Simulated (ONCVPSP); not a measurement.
Scattering properties, ONCV potential for Es

einsteinium, optimised norm-conserving Vanderbilt (ONCV), made with ONCVPSP 4.0.1 (PBEsol, scalar-relativistic). Core [Xe] 4f14 5d10, reference 5f11 6s2 6p6 7s2. Waves: 6s+7s: rc 1.95 bohr, ncon 4, nbas 7, qcut 7.7 1/bohr, 2 projectors; 6p: rc 1.70 bohr, ncon 4, nbas 8, qcut 4.4 1/bohr, 2 projectors, debl 3.5 Ha; d scattering state at 0.37 Ha: rc 1.95 bohr, ncon 4, nbas 8, qcut 4.3 1/bohr, 1 projector; 5f: rc 1.15 bohr, ncon 3, nbas 7, qcut 17.4 1/bohr, local. Local part: the f channel. Core correction: none.

In the d channel the program set the typed energies aside and used 0.050 Ha.

The phase is arctan(r·R′/R) of the radial function R(r), unwrapped; energies in Ha, scanned from -4 to 5 Ha. A pole is an energy at which the radial function vanishes at the test radius. The pseudo phase is shifted by a multiple of π to meet the all-electron one at the reference energy, and phase errors are pseudo minus all-electron; the curves can meet again beyond the range given. Levels narrower than the energy grid can be missing from the lists of poles. n/a: not evaluated, since a narrow level or a reset projector energy made the automatic matching unsafe.

```json
{"channel": "s", "radius (bohr)": "1.98", "reference energy (Ha)": "-0.15", "poles, all-electron": "-1.75", "poles, pseudo": "-1.75", "unbroken range about the reference energy with phases within 0.05 rad": "the whole range", "phase error 1 Ha above the reference energy (rad)": "-0.001"}
{"channel": "p", "radius (bohr)": "1.73", "reference energy (Ha)": "-0.90", "poles, all-electron": "1.10", "poles, pseudo": "1.10", "unbroken range about the reference energy with phases within 0.05 rad": "n/a", "phase error 1 Ha above the reference energy (rad)": "n/a"}
{"channel": "d", "radius (bohr)": "1.98", "reference energy (Ha)": "0.05", "poles, all-electron": "2.31", "poles, pseudo": "-2.47, 2.23", "unbroken range about the reference energy with phases within 0.05 rad": "-2.3 to 3.7", "phase error 1 Ha above the reference energy (rad)": "-0.002"}
{"channel": "f", "radius (bohr)": "1.17", "reference energy (Ha)": "-0.17", "poles, all-electron": "2.50", "poles, pseudo": "2.54", "unbroken range about the reference energy with phases within 0.05 rad": "the whole range", "phase error 1 Ha above the reference energy (rad)": "+0.001"}
```

Note: ghosts flagged at negative energy: s at -516.5 eV, p at -93.2 eV, d at -67.5 eV; no localised positive-energy state flagged. A true bound ghost makes a file unfit for plane-wave use.

Phases in the s channel:

```tsv
E (Ha)	all-electron	pseudo
-3.98	1.252	1.252
-3.74	1.219	1.218
-3.50	1.170	1.170
-3.26	1.094	1.094
-3.02	0.956	0.955
-2.78	0.628	0.628
-2.54	-0.269	-0.270
-2.30	-1.106	-1.106
-2.06	-1.408	-1.408
-1.82	-1.544	-1.544
-1.58	-1.624	-1.624
-1.34	-1.683	-1.683
-1.10	-1.731	-1.731
-0.86	-1.776	-1.776
-0.62	-1.823	-1.823
-0.38	-1.874	-1.874
-0.14	-1.936	-1.936
0.10	-2.015	-2.015
0.34	-2.124	-2.124
0.58	-2.285	-2.285
0.82	-2.537	-2.538
1.06	-2.924	-2.925
1.30	-3.398	-3.401
1.54	-3.797	-3.800
1.78	-4.060	-4.062
2.02	-4.225	-4.228
2.26	-4.335	-4.337
2.50	-4.412	-4.414
2.74	-4.468	-4.470
2.98	-4.512	-4.514
3.22	-4.546	-4.549
3.46	-4.575	-4.577
3.70	-4.599	-4.602
3.94	-4.619	-4.623
4.18	-4.637	-4.641
4.42	-4.654	-4.658
4.66	-4.668	-4.673
4.90	-4.682	-4.688
```

Cost: the ONCVPSP run behind this took 4.6 s of wall time on one thread (processor not recorded).
